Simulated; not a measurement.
Reactions of `C[SiH2][CH2][AlH2]`.

Program: an electronic-structure code. Geometries: PBE0-D4/def2-TZVP. ΔE: electronic, gas phase. CCSD(T)/CBS adds triple-zeta CCSD(T) − MP2 to the extrapolated MP2 energy (def2 sets, frozen cores). This one scheme is used for every species. Functionals use def2-TZVPP. def2 core potentials past Kr. For Ge, Sb outer-core shells are correlated without core-valence functions, which leaves a few kJ/mol of doubt a bond. Scalar relativity is left out up to krypton. One conformer a species, not always the lowest.

```tsv
reaction	CCSD(T)/CBS(def2) (kcal/mol)
`C[SiH2][CH2][AlH2]` + `[F][ZnH]` → `[AlH2][CH2][SiH3]` + `[CH3][Zn][F]`	2.2
`C[SiH2][CH2][AlH2]` + `N=C(N)O` → `N=C(O)[NH][AlH2]` + `C[SiH2]C`	-24.0
`C[SiH2][CH2][AlH2]` + `[CH3][SbH][SH]` → `C[SiH2][SbH][SH]` + `C[CH2][AlH2]`	4.8
`C[SiH2][CH2][AlH2]` + PH₃ → `C[SiH2]P` + `[CH3][AlH2]`	-2.0
`C[SiH2][CH2][AlH2]` + `OCS` → `[AlH2][CH2]OCS` + `C[SiH3]`	?
`C[SiH2][CH2][AlH2]` + `[OH][GeH2][SiH](O)O` → `CO[SiH](O)[GeH2][OH]` + `[AlH2][CH2][SiH3]`	?
```

**Question.** Fill in the missing values. (Best estimate.)

**Answer.** The program gave: `C[SiH2][CH2][AlH2]` + `OCS` → `[AlH2][CH2]OCS` + `C[SiH3]`: +24.0 kcal/mol; `C[SiH2][CH2][AlH2]` + `[OH][GeH2][SiH](O)O` → `CO[SiH](O)[GeH2][OH]` + `[AlH2][CH2][SiH3]`: +23.2 kcal/mol.

Largest T1 diagnostic: 0.018, for `[F][ZnH]`.

Wall-clock times of runs on species here: PBE0-D4/def2-TZVP vibrational analysis (13 runs), 8.5 s to 2.2 min each. They ran on 2 to 4 threads of various AMD EPYC, Arm Neoverse and Intel Xeon processors (where recorded). Some shared hosts; development build.
